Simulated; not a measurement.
Results at the PBE0-D4/def2-TZVP geometry: HOMO energy (ωB97M-V/def2-TZVPP) -9.38 eV; LUMO energy (PBE/def2-TZVPP) -0.50 eV; HOMO energy (PBE0/def2-TZVPP) -7.10 eV.

Each molecule was computed in one conformer, which needn't be the lowest.

Q: Which molecule gave them?
A. `C=CCOCF`
B. `Cl[SiH]1[SiH2][SiH2]1`
C. `NC=C=O`
D. `C=COC(C)F`

A: D. The others give `C=CCOCF`: -10.12, -1.11, -7.84; `Cl[SiH]1[SiH2][SiH2]1`: -8.87, -2.52, -6.96; `NC=C=O`: -9.02, -2.21, -6.79.

Wall-clock times of runs on species here: PBE0-D4/def2-TZVP vibrational analysis (3 runs), 47 s to 3.8 min each. They ran on 2 to 4 threads of Arm Neoverse V1 or Arm Neoverse V2. Shared hosts; development build.
